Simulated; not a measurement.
A set of 12 reactions (redistribution), with CCSD(T)/CBS values in kJ/mol:

| reaction | ΔE |
| --- | --- |
| `S[SiH2][SeH]` + `N[SiH](F)S` → `N[SiH2][SeH]` + `F[SiH](S)S` | 15.5 |
| `O[SiH](O)O[SiH](F)F` + `F[Si](Cl)(Cl)I` → `O[SiH](O)O[Si](F)(F)F` + `Cl[SiH](Cl)I` | -14.8 |
| `BN(C)CF` + `C[SiH3]` → `BC` + `CN([SiH3])CF` | 99.9 |
| `CC(=O)[O][GeH3]` + `FB[SiH2]S` → `S[SiH2][GeH3]` + `CC(=O)OBF` | -128.8 |
| `CC[SiH](O)O` + `C[S][GeH3]` → `CS[SiH](O)O` + `C[CH2][GeH3]` | -8.0 |
| `[SiH3][SiH]1B[SiH2]1` + `O[C]1=[CH][GaH]1` → `O[Si@H]1B[Si@@H]1[SiH3]` + `[CH]1=[CH][GaH]1` | -131.4 |
| `[F][AlH][CH2]S` + `C[Si](F)(F)I` → `[CH3][AlH][CH2]S` + `F[Si](F)(F)I` | 41.4 |
| `[CH3][Mg][O][SiH3]` + `COB(N)F` → `[CH3][Mg][NH2]` + `COB(F)O[SiH3]` | 78.7 |
| `C[SiH](S)Cl` + `B[SiH](O)[SiH3]` → `C[SiH](O)S` + `B[SiH]([SiH3])Cl` | -18.3 |
| `Cl[SiH2][SiH2][GeH3]` + `BOC(N)S` → `BO[SiH2][GeH3]` + `NC(S)[SiH2]Cl` | -116.7 |
| `CB[TeH]` + `[F][GeH2][SiH2]S` → `S[SiH2][TeH]` + `C[BH][GeH2][F]` | 32.1 |
| `OC[SiH](F)CF` + `[AlH2][BH]Cl` → `FC[SiH](F)[AlH2]` + `OCBCl` | -35.6 |

Program: an electronic-structure code. Geometries: PBE0-D4/def2-TZVP. ΔE: electronic, gas phase. CBS: MP2 limit from def2 TZ/QZ plus the TZ coupled-cluster correction, frozen cores. This one scheme is used for every species. DFT in def2-TZVPP. B3LYP here is the variant with VWN-RPA as its local correlation; programs differ in this. Elements past krypton have def2 core potentials. For Ga, Ge, I, Mg, Se, Te outer-core shells are correlated without core-valence functions, which leaves a few kJ/mol of doubt a bond. Scalar relativity is left out up to krypton. Each species was taken in one conformer, which may not be the lowest. Close contacts that the SMILES don't draw, and that count in the energies: S···Al 2.50 Å in `[CH3][AlH][CH2]S`.

Give the mean, mean absolute and largest difference (level minus CCSD(T)/CBS, kJ/mol) for: r2SCAN-D4, B3LYP-D4, ωB97X-V, ωB97M-V, B2PLYP, PBE, PBE0, HF/def2-TZVPP, SCS-MP2/def2-TZVPP, CCSD/def2-TZVPP, HF/def2-QZVPP, MP2/def2-QZVPP, SCS-MP2/def2-QZVPP, HF/CBS(def2). (Best estimate.)

Computed: 
```tsv
level	mean	mean absolute	largest
r2SCAN-D4	1.0	4.2	11.1
B3LYP-D4	1.3	2.7	6.8
ωB97X-V	2.3	3.9	11.3
ωB97M-V	0.3	1.9	4.3
B2PLYP	1.0	1.6	4.0
PBE	4.5	8.0	27.7
PBE0	2.5	5.4	20.1
HF/def2-TZVPP	-1.6	5.6	-10.4
SCS-MP2/def2-TZVPP	-0.1	2.4	-6.1
CCSD/def2-TZVPP	0.2	1.6	-3.6
HF/def2-QZVPP	-1.9	6.0	-11.0
MP2/def2-QZVPP	-1.4	1.9	-10.5
SCS-MP2/def2-QZVPP	-0.7	2.9	-9.7
HF/CBS(def2)	-2.0	6.0	-11.1
```

The largest T1 diagnostic in the set is 0.016, for `[SiH3][SiH]1B[SiH2]1` (customary mark 0.02).

CCSD(T)/CBS is a level of theory with its own doubt, and the functionals carry their triple-zeta basis error, so these figures describe this set and don't rank the functionals.

Wall-clock times of runs on species here (5 to 13 atoms): PBE0-D4/def2-TZVPP single point (48 runs), 0.7 to 8.5 s each on 2 to 4 threads, plus one NVIDIA H100 GPU for 2 of the runs; wB97X-V/def2-TZVPP single point (48 runs), 2.1 to 21 s each on 2 to 4 threads, plus one NVIDIA H100 GPU for 2 of the runs; CCSD(T)/def2-QZVPP single point (4 runs), 6.5 s to 4 min each on one NVIDIA H100 GPU, with 2 threads; PBE0-D4/def2-TZVP vibrational analysis (39 runs), 18 s to 4.4 min each on 2 to 4 threads, plus one NVIDIA H100 GPU for 2 of the runs. They ran on various AMD EPYC, Arm Neoverse and Intel Xeon processors (where recorded). Some hosts and some GPUs were shared, and the program was a development build.
